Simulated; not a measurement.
Db4+, configuration [Hg] 5f14 6p5.75 6d1.25 (fractional occupations, a model configuration).

Method: scalar-relativistic Kohn-Sham, r2SCAN, spin-polarised, spherical densities, finite nucleus; open shells are filled with parallel spins first (spin-orbit coupling, left out, can overturn this in heavy ions); meta-GGA in the generalised Kohn-Sham scheme; Fermi nuclear charge, rms radius 5.96 fm (estimated from 0.836 A^(1/3) + 0.57 fm); computed with a radial shooting solver on a logarithmic mesh with Libxc functionals.

Energy parts (Ry):
| part | energy |
|---|---|
| total | -78899.6642 |
| kinetic | 99316.3797 |
| electron-nucleus | -205411.5213 |
| Hartree | 28399.5902 |
| exchange-correlation | -1204.1128 |

Orbitals (lengths in bohr, moments of r in powers of bohr; r(90%) holds 90 % of the orbital's charge):
orbital  occ.  eigenvalue (Ry)   <1/r>      <r^2>      <r>  r(90%)
1s up       1        -11894.74   159.7  0.0001756  0.01105  0.0208
1s down     1        -11894.74   159.7  0.0001756  0.01105  0.0208
2s up       1        -2353.021   37.75   0.002574  0.04633  0.0730
2s down     1        -2353.017   37.75   0.002574  0.04633  0.0730
2p up       3        -1844.568   28.73   0.002515  0.04520  0.0743
2p down     3        -1844.563   28.73   0.002515  0.04520  0.0743
3s up       1        -622.0051   13.68    0.01659   0.1202   0.177
3s down     1        -622.0049   13.68    0.01659   0.1202   0.177
3p up       3        -484.5161   11.21    0.01900   0.1278   0.192
3p down     3        -484.5157   11.21    0.01900   0.1278   0.192
3d up       5        -388.9563   10.19    0.01608   0.1173   0.181
3d down     5        -388.9540   10.19    0.01608   0.1173   0.181
4s up       1        -173.4205   5.989    0.07460   0.2571   0.367
4s down     1        -173.4173   5.989    0.07460   0.2571   0.367
4p up       3        -128.6884   5.047    0.09102   0.2832   0.408
4p down     3        -128.6859   5.047    0.09102   0.2832   0.408
4d up       5        -92.09170   4.535    0.09830   0.2925   0.431
4d down     5        -92.08839   4.535    0.09829   0.2925   0.431
4f up       7        -56.36093   4.185    0.09110   0.2806   0.428
4f down     7        -56.35770   4.185    0.09109   0.2806   0.428
5s up       1        -43.91011   2.786     0.2990   0.5173   0.728
5s down     1        -43.89972   2.786     0.2991   0.5173   0.728
5p up       3        -29.44740   2.337     0.3910   0.5904   0.837
5p down     3        -29.44014   2.337     0.3911   0.5905   0.837
5d up       5        -16.56692   1.979     0.5170   0.6751   0.977
5d down     5        -16.56092   1.979     0.5167   0.6749   0.977
5f up       7         -4.74599   1.473     0.9432   0.8912    1.38
5f down     7         -4.72343   1.479     0.9296   0.8858    1.37
6s up       1         -9.26505   1.207      1.377    1.111    1.57
6s down     1         -9.21916   1.214      1.365    1.106    1.57
6p up       3         -5.73389  0.9363      2.138    1.382    1.98
6p down  2.75         -5.64383  0.9443      2.108    1.373    1.96
6d up    1.25         -2.85267  0.6542      4.195    1.927    2.82
6d down     0         -2.72084  0.6583      4.184    1.922    2.83
6f up       0         -1.18894  0.3296      15.30    3.690    5.39
7s up       0         -2.77041  0.5137      6.904    2.495    3.51
7s down     0         -2.63665  0.5083      7.030    2.516    3.55
7p up       0         -1.96804  0.4004      11.04    3.156    4.43

The highest occupied level is 6d up at -38.812 eV. The spin density at the nucleus is -68.22 e/bohr^3 (1s -1.80, 2s -2.38, 3s 3.31, 4s 4.13, 5s 3.22, 6s -74.69). The electron density at the nucleus is 2.136e+07 e/bohr^3 (large components only).

The calculation behind this took 0.46 s of wall time on one thread (processor not recorded).
